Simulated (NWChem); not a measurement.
```
                     SMILES         formula       geometry optimised at
-  ------------------------  --------------  --------------------------
A            N[SiH2][SiH2]N         Si2N2H8               PBE0/def2-SVP
B    C=[CH][Al]([NH2])[NH2]        C2H7AlN2               PBE0/def2-SVP
C  [Cl][Mo](=[O])(=[O])[OH]         MoHO3Cl               PBE0/def2-SVP
D                   Br[Si]F  SiBrF, singlet  B3LYP/6-31G* (spherical d)
```

Q: Rank by dipole moment, lowest first, as NWChem gives it at BHandHLYP/def2-SVP; def2 core potentials past Kr. Flexible species stand in one conformer each, which need not be the lowest.

A: B (0.80 D), D (1.48 D), A (2.05 D), C (3.00 D)
